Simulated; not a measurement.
W(C6H5OMe)2 (C14H16O2W), 33 atoms. Hardware: 2 threads of AMD EPYC 7R13 on a shared host and a share (18 GiB) of an NVIDIA H100 80GB HBM3.

In the def2 sets W takes a core potential; there is no spin–orbit coupling. Correlated methods freeze 16 core orbitals; core or outer-core shells of W are correlated, in sets that lack core-valence functions. Single mean-field runs in def2-TZVP are fitted with def2-universal-jkfit.

How many basis functions does each of these runs have, and roughly what does it cost? ωB97X-V/def2-TZVP, charge -1 doublet at the geometry of the charge 0 singlet, energy, from earlier orbitals; PBE with 5 % exact exchange/def2-SVP, charge 0 triplet, energy, from earlier orbitals; PBE0-D4/def2-TZVP, charge 1 doublet at the geometry of the charge 0 singlet, energy; PBE-D4/def2-SVP, charge 0 singlet, relaxation, 5 steps; B3LYP-D4/def2-TZVP, charge 0 singlet, energy, from earlier orbitals; r2SCAN-D4/def2-TZVP, charge -1 doublet at the geometry of the charge 0 singlet, energy, from earlier orbitals; r2SCAN-D4/def2-TZVP, charge 0 singlet, energy, from earlier orbitals; PBE-D4/def2-SVP, charge 0 triplet, energy with a search over starts; revPBE-D4/def2-TZVP, charge 1 doublet at the geometry of the charge 0 singlet, energy, from earlier orbitals; PBE with 15 % exact exchange/def2-SVP, charge 0 singlet, energy, from earlier orbitals; ωB97X-V/def2-TZVP, charge 0 singlet, energy, from earlier orbitals; MP2/def2-TZVP, charge 0 singlet, energy, from earlier orbitals.

Other jobs shared the machine, so times can vary by a factor of up to 3. A dash marks memory too small to be measured apart from the calling script's.

```tsv
run	functions	fitting or Cholesky vectors	wall time	peak host memory (GiB)
PBE with 15 % exact exchange/def2-SVP, charge 0 singlet, energy, from earlier orbitals	336	3748	3.7 s	–
B3LYP-D4/def2-TZVP, charge 0 singlet, energy, from earlier orbitals	632	1719	5.5 s	–
MP2/def2-TZVP, charge 0 singlet, energy, from earlier orbitals	632	4374	6.5 s	1.2
PBE with 5 % exact exchange/def2-SVP, charge 0 triplet, energy, from earlier orbitals	336	3733	8 s	–
ωB97X-V/def2-TZVP, charge 0 singlet, energy, from earlier orbitals	632	1719	9.5 s	1.2
r2SCAN-D4/def2-TZVP, charge 0 singlet, energy, from earlier orbitals	632	1719	14 s	4.1
revPBE-D4/def2-TZVP, charge 1 doublet at the geometry of the charge 0 singlet, energy, from earlier orbitals	632	1719	14 s	1.1
PBE0-D4/def2-TZVP, charge 1 doublet at the geometry of the charge 0 singlet, energy	632	1719	17 s	1.3
PBE-D4/def2-SVP, charge 0 triplet, energy with a search over starts	336	3733	21 s	–
PBE-D4/def2-SVP, charge 0 singlet, relaxation, 5 steps	336	3733	24 s	–
r2SCAN-D4/def2-TZVP, charge -1 doublet at the geometry of the charge 0 singlet, energy, from earlier orbitals	632	1719	29 s	1.4
ωB97X-V/def2-TZVP, charge -1 doublet at the geometry of the charge 0 singlet, energy, from earlier orbitals	632	1719	41 s	1.6
```
